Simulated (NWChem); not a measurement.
System: CH7GaS; SMILES of its parts S.[CH3][GaH2]

Input file for NWChem:

```
start job
memory heap 200 mb stack 900 mb global 1100 mb
geometry units angstroms noautosym nocenter noautoz
  Ga    -0.462330    -0.721319    -0.000150
  H     -1.280467    -0.655284     1.358569
  H     -1.264028    -0.640560    -1.367847
  C      1.395848    -1.447067     0.007180
  H      1.960405    -1.141694    -0.880392
  H      1.345788    -2.543266     0.002765
  H      1.950710    -1.148507     0.903146
  S      0.080925     1.941249     0.017137
  H      1.001587     1.957951     1.003985
  H      1.014015     1.967890    -0.957768
end
basis spherical
  * library pcsseg-1
end
dft
  xc pbe0
  iterations 150
end
property
  shielding 7 1 2 4 5 6 8 9
end
task dft property
```

Excerpt of the output:

```
             Northwest Computational Chemistry Package (NWChem) 7.3.0
             --------------------------------------------------------

                             Geometry "geometry" -> ""
                             -------------------------

 Output coordinates in angstroms (scale by  1.889725989 to convert to a.u.)

  No.       Tag          Charge          X              Y              Z
 ---- ---------------- ---------- -------------- -------------- --------------
    1 Ga                  31.0000    -0.46233000    -0.72131900    -0.00015000
    2 H                    1.0000    -1.28046700    -0.65528400     1.35856900
    3 H                    1.0000    -1.26402800    -0.64056000    -1.36784700
    4 C                    6.0000     1.39584800    -1.44706700     0.00718000
    5 H                    1.0000     1.96040500    -1.14169400    -0.88039200
    6 H                    1.0000     1.34578800    -2.54326600     0.00276500
    7 H                    1.0000     1.95071000    -1.14850700     0.90314600
    8 S                   16.0000     0.08092500     1.94124900     0.01713700
    9 H                    1.0000     1.00158700     1.95795100     1.00398500
   10 H                    1.0000     1.01401500     1.96789000    -0.95776800

 Effective nuclear repulsion energy (a.u.)     250.0606591802

                              NWChem Property Module
                              ----------------------

  itol2e modified to match energy
  convergence criterion.

                                 NWChem DFT Module
                                 -----------------

 Summary of "ao basis" -> "ao basis" (spherical)
 ------------------------------------------------------------------------------
       Tag                 Description            Shells   Functions and Types
 ---------------- ------------------------------  ------  ---------------------
 Ga                         pcsseg-1                15       41   5s7p3d
 H                          pcsseg-1                 3        5   2s1p
 C                          pcsseg-1                 7       17   3s3p1d
 S                          pcsseg-1                10       24   4s5p1d

  itol2e modified to match energy
  convergence criterion.

            General Information
            -------------------
          SCF calculation type: DFT
          Wavefunction type:  closed shell.
          No. of atoms     :    10
          No. of electrons :    60
           Alpha electrons :    30
            Beta electrons :    30
          Charge           :     0
          Spin multiplicity:     1
          Use of symmetry is: off; symmetry adaption is: off
          Maximum number of iterations: 150
          AO basis - number of functions:   117
                     number of shells:    53
          Convergence on energy requested:  1.00D-07
          Convergence on density requested:  1.00D-05
          Convergence on gradient requested:  5.00D-04

              XC Information
              --------------
                         PBE0 Method XC Functional
                     Hartree-Fock (Exact) Exchange  0.250
          PerdewBurkeErnzerhof Exchange Functional  0.750
            Perdew 1991 LDA Correlation Functional  1.000 local
           PerdewBurkeErnz. Correlation Functional  1.000 non-local

[...]

          -----------------------------------------
          Chemical Shielding Tensors (GIAO, in ppm)
          -----------------------------------------

                                NWChem CPHF Module
                                ------------------

  scftype          =     RHF
  nclosed          =       30
  nopen            =        0
  variables        =     2610
  # of vectors     =        3
  tolerance        = 0.10D-03
  level shift      = 0.00D+00
  max iterations   =       50
  max subspace     =       30

 SCF residual:    5.4416992849306183E-005

Iterative solution of linear equations
  No. of variables     2610
  No. of equations        3
  Maximum subspace       30
        Iterations       50
       Convergence  1.0D-04

   iter   nsub   residual    time
   ----  ------  --------  ---------
     1      3    4.05D-01      85.0
     2      6    2.98D-02      94.0
     3      9    2.74D-03     103.3
     4     12    1.31D-04     112.9
     5     15    7.93D-06     122.0

      Atom:    1  Ga
        Diamagnetic
   2639.3401     -0.0336      0.0348
     -0.0336   2643.0702      0.0508
      0.0348      0.0508   2633.5371

        Paramagnetic
  -1179.5129    -22.3909      1.0844
    -22.3909  -1205.2229      0.7949
      1.0844      0.7949  -1379.4177

        Total Shielding Tensor
   1459.8272    -22.4245      1.1192
    -22.4245   1437.8474      0.8458
      1.1192      0.8458   1254.1194

           isotropic =    1383.9313
          anisotropy =     134.8198

          Principal Components and Axis System
                 1           2           3
             1473.8112   1423.8747   1254.1081

      1         0.8486      0.5290     -0.0060
      2        -0.5291      0.8486     -0.0053
      3         0.0023      0.0077      1.0000

      Atom:    2  H
        Diamagnetic
     26.8694      0.4198     -9.5627
      0.4198     22.5613     -0.2237
     -9.5627     -0.2237     33.9792

        Paramagnetic
     -1.1113      0.2481      1.9986
      0.2481      0.2808      0.0099
      1.9986      0.0099     -3.6560

        Total Shielding Tensor
     25.7581      0.6679     -7.5642
      0.6679     22.8421     -0.2138
     -7.5642     -0.2138     30.3232

           isotropic =      26.3078
          anisotropy =      14.4880

          Principal Components and Axis System
                 1           2           3
               35.9665     22.8782     20.0787

      1        -0.5966      0.0927      0.7972
      2        -0.0434      0.9881     -0.1474
      3         0.8013      0.1225      0.5855

      Atom:    3  C
        Diamagnetic
    257.3369     -4.6439      0.0307
     -4.6439    251.4189     -0.0095
      0.0307     -0.0095    248.2326

        Paramagnetic
    -65.9466      6.5446      0.0587
      6.5446    -53.0682      0.1399
      0.0587      0.1399    -70.7642

        Total Shielding Tensor
    191.3903      1.9007      0.0894
      1.9007    198.3507      0.1304
      0.0894      0.1304    177.4685

           isotropic =     189.0698
          anisotropy =      14.6507

          Principal Components and Axis System
                 1           2           3
              198.8369    190.9053    177.4672

      1         0.2474      0.9689     -0.0056
      2         0.9689     -0.2474     -0.0057
      3         0.0069      0.0040      1.0000

      Atom:    4  H
        Diamagnetic
     32.6265     -0.2194     -7.9232
     -0.2194     26.0074     -2.2009
     -7.9232     -2.2009     32.3476

        Paramagnetic
      0.4037      0.1112      2.6480
      0.1112      2.5769      0.9835
      2.6480      0.9835      0.6628

        Total Shielding Tensor
     33.0302     -0.1082     -5.2752
     -0.1082     28.5842     -1.2174
     -5.2752     -1.2174     33.0104

           isotropic =      31.5416
          anisotropy =      10.2259

          Principal Components and Axis System
                 1           2           3
               38.3588     29.1455     27.1205

      1         0.7004     -0.4424      0.5601
      2         0.0806      0.8287      0.5538
      3        -0.7092     -0.3428      0.6161

      Atom:    5  H
        Diamagnetic
     26.5724     -2.9942      0.0068
     -2.9942     41.1742      0.0533
      0.0068      0.0533     23.2089

        Paramagnetic
      1.6996      0.7278     -0.0094
      0.7278     -1.4961     -0.0158
     -0.0094     -0.0158      3.7086

        Total Shielding Tensor
     28.2720     -2.2665     -0.0026
     -2.2665     39.6781      0.0375
     -0.0026      0.0375     26.9175

           isotropic =      31.6225
          anisotropy =      12.7343

          Principal Components and Axis System
                 1           2           3
               40.1121     27.8382     26.9173

      1        -0.1880      0.9822     -0.0042
      2         0.9822      0.1880     -0.0037
      3         0.0028      0.0049      1.0000

      Atom:    6  S
        Diamagnetic
   1054.3612      1.2060      0.0010
      1.2060   1058.3595      0.0249
      0.0010      0.0249   1055.1881

        Paramagnetic
   -501.0400      1.8001     -1.6546
      1.8001   -415.2566     -0.9058
     -1.6546     -0.9058   -233.8800

        Total Shielding Tensor
    553.3213      3.0060     -1.6536
      3.0060    643.1029     -0.8809
     -1.6536     -0.8809    821.3081

           isotropic =     672.5774
          anisotropy =     223.1181

          Principal Components and Axis System
                 1           2           3
              821.3228    643.1986    553.2109

      1        -0.0062      0.0333      0.9994
      2        -0.0050      0.9994     -0.0334
      3         1.0000      0.0053      0.0061

      Atom:    7  H
        Diamagnetic
     30.0520      1.8086     10.3177
      1.8086     23.4578      1.7449
     10.3177      1.7449     31.3515

        Paramagnetic
     -0.5349     -0.4013     -3.1625
     -0.4013      1.9172     -0.2377
     -3.1625     -0.2377      2.1212

[...]
```

Level: PBE0/pcSseg-1, GIAO. Coordinates come from a B3LYP/6-31G* (spherical d) optimisation. The output numbers the shielded atoms by their place in the input's list. The printed shielding anisotropy is the first printed principal value minus the mean of the other two.
